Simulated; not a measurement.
Reactions of BFGeH$_{6}$OSi, SMILES `[BH2][GeH2][O][SiH2]F`.

Calculated with an electronic-structure code (gas phase, PBE0-D4/def2-TZVP geometries, no zero-point term in ΔE). CCSD(T)/CBS adds triple-zeta CCSD(T) − MP2 to the extrapolated MP2 energy (def2 sets, frozen cores). This one scheme is used for every species. Functionals use def2-TZVPP. Elements past krypton have def2 core potentials. For Ge, Se, Sn outer-core shells are correlated without core-valence functions, which leaves a few kJ/mol of doubt a bond. Scalar relativity is left out up to krypton. One conformer a species, not always the lowest.

```json
{"reaction": "`[BH2][GeH2][O][SiH2]F` + `CC(=O)O` → `CC(=O)O[SiH2]F` + `[BH2][GeH2][OH]`", "ωB97X-V (eV)": "0.32", "CCSD(T)/CBS(def2) (eV)": "0.31"}
{"reaction": "`[BH2][GeH2][O][SiH2]F` + `[SiH3]C[SeH]` → `[BH2][GeH2][SiH3]` + `F[SiH2]OC[SeH]`", "ωB97X-V (eV)": "0.98", "CCSD(T)/CBS(def2) (eV)": "1.01"}
{"reaction": "`[BH2][GeH2][O][SiH2]F` + NH₃ → `N[SiH2]F` + `[BH2][GeH2][OH]`", "ωB97X-V (eV)": "0.56", "CCSD(T)/CBS(def2) (eV)": "0.60"}
{"reaction": "`[BH2][GeH2][O][SiH2]F` + `OCF` → `FCO[SiH2]F` + `[BH2][GeH2][OH]`", "ωB97X-V (eV)": "0.24", "CCSD(T)/CBS(def2) (eV)": "0.26"}
{"reaction": "`[BH2][GeH2][O][SiH2]F` + `N=C(N)F` → `BNC(=N)F` + `F[SiH2][O][GeH3]`", "ωB97X-V (eV)": "-1.43", "CCSD(T)/CBS(def2) (eV)": "-1.42"}
{"reaction": "`[BH2][GeH2][O][SiH2]F` + HCl → `F[SiH2][O][GeH2][Cl]` + BH₃", "ωB97X-V (eV)": "-0.97", "CCSD(T)/CBS(def2) (eV)": "-0.91"}
{"reaction": "`[BH2][GeH2][O][SiH2]F` + `[NH2][SnH2][OH]` → `[NH2][SnH]([OH])[SiH2]F` + `[BH2][GeH2][OH]`", "ωB97X-V (eV)": "1.12", "CCSD(T)/CBS(def2) (eV)": "1.12"}
{"reaction": "`[BH2][GeH2][O][SiH2]F` → `BO[SiH2][GeH2][F]`", "ωB97X-V (eV)": "-0.23", "CCSD(T)/CBS(def2) (eV)": "-0.13"}
{"reaction": "`[BH2][GeH2][O][SiH2]F` + `CC(C)(O)F` → `CC(O)(F)[SiH2]F` + `[BH2][GeH2][O]C`", "ωB97X-V (eV)": "2.33", "CCSD(T)/CBS(def2) (eV)": "2.43"}
{"reaction": "`[BH2][GeH2][O][SiH2]F` → `[BH2][GeH2][OH]` + `F[SiH]`", "ωB97X-V (eV)": "3.50", "CCSD(T)/CBS(def2) (eV)": "3.44"}
```

Largest T1 diagnostic: 0.015, for `F[SiH]`.

Wall-clock times of runs on species here (2 to 12 atoms): PBE0-D4/def2-TZVPP single point (24 runs), 0.2 to 6.5 s each on 2 to 4 threads; wB97X-V/def2-TZVPP single point (24 runs), 0.6 to 14 s each on 2 to 4 threads; PBE0-D4/def2-TZVP vibrational analysis (19 runs), 1.5 s to 4.9 min each on 2 to 4 threads; CCSD(T)/def2-TZVPP single point (24 runs), 0.25 s to 7.8 min each on 2 to 4 threads, plus one NVIDIA H100 GPU for one of the runs. They ran on various AMD EPYC, Arm Neoverse and Intel Xeon processors (where recorded). Some hosts and some GPUs were shared, so the times are rough. The program was a development build.
